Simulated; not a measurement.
No, 102 electrons, occupied as [Rn] 5f14 7s2.

All-electron calculation, scalar-relativistic Kohn-Sham, LDA (Slater exchange, Perdew-Wang correlation), spin-polarised, spherical densities, point nucleus. Program: a radial shooting solver on a logarithmic mesh with Libxc functionals.

Energy parts (Ry):
total: -73149.7473
kinetic: 91011.3619
electron-nucleus: -189875.1937
Hartree: 26823.8613
exchange-correlation: -1109.7768

Orbitals (lengths in bohr, moments of r in powers of bohr; r(max) is where P^2 peaks):
| orbital | occ. | eigenvalue (Ry) | r(max) | <1/r> |
|---|---|---|---|---|
| 1s | 2 | -11051.67 | 0.006602 | 151.3 |
| 2s | 2 | -2153.110 | 0.04074 | 35.65 |
| 2p | 6 | -1708.739 | 0.03614 | 27.62 |
| 3s | 2 | -560.5217 | 0.1164 | 12.95 |
| 3p | 6 | -440.1944 | 0.1222 | 10.74 |
| 3d | 10 | -353.3110 | 0.1004 | 9.831 |
| 4s | 2 | -150.7250 | 0.2581 | 5.673 |
| 4p | 6 | -111.6707 | 0.2817 | 4.811 |
| 4d | 10 | -78.58307 | 0.2841 | 4.335 |
| 4f | 14 | -45.52609 | 0.2419 | 3.996 |
| 5s | 2 | -34.84899 | 0.5224 | 2.642 |
| 5p | 6 | -22.21911 | 0.5882 | 2.221 |
| 5d | 10 | -10.76849 | 0.6544 | 1.867 |
| 6s | 2 | -4.72765 | 1.093 | 1.108 |
| 6p | 6 | -1.90077 | 1.352 | 0.8263 |
| 5f | 14 | -0.43709 | 0.7854 | 1.278 |
| 7s | 2 | -0.31938 | 3.067 | 0.3365 |
| 7p | 0 | -0.06168 | 4.961 | 0.2005 |
| 6d | 0 | -0.03019 | 2.466 | 0.3262 |

The highest occupied level is 7s at -4.345 eV. For comparison, the ionisation energy in NIST's Atomic Spectra Database is 6.626 eV (measured). In exact Kohn-Sham theory the highest level is minus the ionisation energy, but local and semilocal functionals leave it too shallow, through self-interaction and a potential that decays too fast; potentials with the right tail come closer. Summed over all electrons, <r^2> = 83.83 bohr^2, which gives a Langevin (diamagnetic) susceptibility term of -66.4 x 10^-6 cm^3/mol. The density falls to 0.001 e/bohr^3 at r = 4.92 bohr.

Beside tabulated values, note that scalar-relativistic runs lack spin-orbit coupling.

Time and hardware: the calculation behind this took 0.49 s of wall time on one thread (processor not recorded).
